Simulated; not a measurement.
GaEt3 adduct: PBE-D4/def2-SVP single points on relaxed structures, gas phase. Binding counts from free atoms in the multiplicity of their measured ground term, without zero-point energy. The structures are stationary points that may keep the symmetry of their start.

```json
{"species": "Ga(PH3)Et3 (C6H18GaP)", "atoms": "26", "state": "singlet", "geometry": "r2SCAN-D4/def2-SVP", "HOMO (eV)": "-5.22", "LUMO (eV)": "-0.65", "gap (eV)": "4.57", "binding per atom (eV)": "3.78", "point group (within 0.1 Å)": "C3"}
{"species": "Ga(NH2tBu)Et3 (C10H26GaN)", "atoms": "38", "state": "singlet", "geometry": "PBE-D4/def2-SVP", "HOMO (eV)": "-4.86", "LUMO (eV)": "-0.25", "gap (eV)": "4.60", "binding per atom (eV)": "4.05", "point group (within 0.1 Å)": "–"}
```

(1) Estimate the rows for Ga(THF)Et3 (C10H23GaO) (singlet, PBE-D4/def2-SVP geometry).

(1) 
```tsv
species	atoms	state	geometry	HOMO (eV)	LUMO (eV)	gap (eV)	binding per atom (eV)	point group (within 0.1 Å)
Ga(THF)Et3 (C10H23GaO)	35	singlet	PBE-D4/def2-SVP	-4.98	0.07	5.04	4.14	–
```

The gap (eV) runs from 4.57 (Ga(PH3)Et3) to 5.04 (Ga(THF)Et3).

Run times: 9 of the runs behind this (inputs of 26 to 38 atoms) needed 3.1 to 64 s of wall time each (median 18 s), on 4 threads of Arm Neoverse V1 or Intel Xeon Platinum 8488C. The hosts were shared with other jobs. The program was a development build.
